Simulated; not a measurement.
The numbers below are computed, except where a source is named.
Species: Cf. Configuration: [Hg] 5f10.5 6p5.5 7s2 (fractional occupations, a model configuration). Code: a radial shooting solver on a logarithmic mesh with Libxc functionals. Model: scalar-relativistic Kohn-Sham, MS2 meta-GGA, spin-polarised, spherical densities, finite nucleus; open shells are filled with parallel spins first (spin-orbit coupling, left out, can overturn this in heavy ions); meta-GGA in the generalised Kohn-Sham scheme; Fermi nuclear charge, rms radius 5.84 fm (estimated from 0.836 A^(1/3) + 0.57 fm).

X-ray form factor f0, the Fourier transform of the density (f0(0) = 98):

sin(theta)/lambda (1/angstrom)  f0 (electrons)
0.05                                    96.433
0.1                                     92.699
0.15                                    88.166
0.2                                     83.409
0.25                                    78.642
0.3                                     74.044
0.4                                     65.829
0.5                                     59.058
0.6                                     53.474
0.8                                     44.759
1                                       38.258
1.25                                    32.029
1.5                                     27.002
2                                       19.528

Time and hardware: the run behind this took 0.44 s on one thread of Arm Neoverse N1. The host was shared, so the time is rough.
